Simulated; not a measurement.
Results of a calculation; reference values are marked as such.
All-electron atom: Po20+ in [Kr] 4d10 4f14 5s2 5p1.75 5d0.25 (fractional occupations, a model configuration). Code: a radial shooting solver on a logarithmic mesh with Libxc functionals. Model: scalar-relativistic Kohn-Sham, r2SCAN, spin-polarised, spherical densities, finite nucleus; open shells are filled with parallel spins first (spin-orbit coupling, left out, can overturn this in heavy ions); meta-GGA in the generalised Kohn-Sham scheme; Fermi nuclear charge, rms radius 5.5628 fm.

Radial electron density D(r) = 4 pi r^2 rho(r):

```
   r/bohr * D(r) (the largest magnitude, 160, reaches the edge; | marks zero)
 0.001021 |    *
  0.00117 |     *
  0.00134 |      *
 0.001523 |        *
 0.001745 |         *
 0.001999 |           *
  0.00229 |             *
 0.002624 |                *
 0.002982 |                  *
 0.003417 |                     *
 0.003914 |                        *
 0.004485 |                           *
 0.005097 |                              *
 0.005839 |                                 *
  0.00669 |                                    *
 0.007665 |                                      *
 0.008781 |                                       *
 0.009981 |                                        *
  0.01143 |                                       *
   0.0131 |                                      *
  0.01501 |                                     *
  0.01706 |                                    *
  0.01954 |                                   *
  0.02239 |                                   *
  0.02565 |                                      *
  0.02939 |                                         *
   0.0334 |                                              *
  0.03827 |                                                  *
  0.04384 |                                                      *
  0.05023 |                                                      *
  0.05709 |                                                    *
  0.06541 |                                                *
  0.07494 |                                            *
  0.08585 |                                          *
  0.09836 |                                            *
   0.1118 |                                               *
   0.1281 |                                                   *
   0.1467 |                                                  *
   0.1681 |                                            *
   0.1911 |                                     *
   0.2189 |                              *
   0.2508 |                             *
   0.2873 |                               *
   0.3292 |                                  *
   0.3741 |                                 *
   0.4286 |                            *
   0.4911 |                    *
   0.5626 |             *
   0.6395 |        *
   0.7326 |     *
   0.8394 |   *
   0.9616 | *
    1.102 |*
    1.252 *
    1.435 *
    1.644 *
    1.883 *
     2.14 *
```

D(r) has 4 maxima, at r = 0.0101, 0.0479, 0.134, 0.343 bohr, and minima at 0.0199, 0.0859, 0.243 bohr, inside which lie 1.86, 10.98, 30.16 electrons.

The run behind this took 0.33 s on one thread (processor not recorded).
